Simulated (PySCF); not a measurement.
## Where the electron goes

C7H11N.
Z-matrix (Å and degrees, GFN2-xTB geometry), rows numbered from 1:
```
C 
C   1  1.3324
C   2  1.4388  1  122.91
C   3  1.3500  2  128.01  1   178.24
C   4  1.4515  3  118.94  2  -177.37
C   5  1.3299  4  125.64  3   169.66
C   4  1.5074  3  123.40  2     1.20
N   7  1.4614  4  110.04  3  -105.62
H   1  1.0777  2  121.55  3     0.37
H   1  1.0763  2  122.00  3  -179.53
H   2  1.0814  1  118.95  3   179.31
H   3  1.0842  2  114.38  1    -0.73
H   5  1.0838  4  114.94  3    -9.07
H   6  1.0752  5  122.04  4    -1.13
H   6  1.0769  5  121.22  4  -179.24
H   7  1.0950  4  108.93  3   136.86
H   7  1.1007  4  110.02  3    19.48
H   8  1.0147  7  110.22  4   177.17
H   8  1.0149  7  109.88  4    58.36
```

Level of theory: TDDFT PBE0/def2-SVPD, vertical, gas phase, core orbitals frozen in the response (PySCF).

Frontier orbitals with the atoms that hold most of them (Löwdin shares over 4%, at most four atoms; ? is withheld):

| orbital | ε (eV) | atoms |
| --- | --- | --- |
| LUMO+2 | 1.05 | C2 21%, C5 17%, C6 15%, C1 15% |
| LUMO+1 | 0.70 | C7 14%, H18 13%, H19 10%, N8 10% |
| LUMO | -1.38 | ? |
| HOMO | ? | C6 18%, C3 16%, C1 16%, C4 15% |
| HOMO-1 | -6.96 | ? |
| HOMO-2 | -8.33 | C5 24%, C6 18%, C2 16%, C1 13% |
| HOMO-3 | -9.48 | C4 14%, C5 13%, C7 13%, C3 9% |

(1) Which atoms hold the HOMO-1, and with what shares?

(2) Which atoms hold the LUMO, and with what shares?

(3) What is the HOMO energy, and the HOMO–LUMO gap?

## Answers

(1) N8 (bonded to C and 2 H) 58%; C7 (bonded to C, N and 2 H) 12%; H17 (bonded to C) 6%; H18 (bonded to N) 5%. By element: nitrogen 58%, carbon 12% or more, hydrogen 11% or more.

(2) C1 (bonded to C and 2 H) 20%; C4 (bonded to 3 C) 15%; C6 (bonded to C and 2 H) 15%; C3 (bonded to 2 C and H) 14%.

(3) ε(HOMO) = -6.17 eV; the gap is 4.79 eV (0.1759 hartree).

Task: The HOMO–LUMO gap is 4.79 eV. Where does the response calculation put the lowest singlet, and from which orbitals?

Result: S1 is at 4.40 eV (f = 0.145), 0.39 eV below the gap, made of HOMO-1→LUMO (63%), HOMO→LUMO (36%). Its leading pair isn't HOMO and LUMO; the energies of that pair differ by 5.59 eV. Without the coupling terms of the response equations the lowest excitation would equal the gap.

Next come S2 at 4.81 eV (f 0.792), HOMO→LUMO (62%), HOMO-1→LUMO (36%); S3 at 5.88 eV (f 0.0088), HOMO→LUMO+1 (92%); S4 at 5.99 eV (f 0.022), HOMO-2→LUMO (58%), HOMO→LUMO+2 (38%); S5 at 6.26 eV (f 0.0054), HOMO→LUMO+3 (61%), HOMO-1→LUMO+1 (34%).

One conformer stands for the species.

The TDDFT PBE0/def2-SVPD run behind this (19 atoms in its input) needed 61 s of wall time on one thread of Intel Xeon Platinum 8375C, with a peak memory of 0.97 GiB. The host was shared with other jobs, which can slow a run.
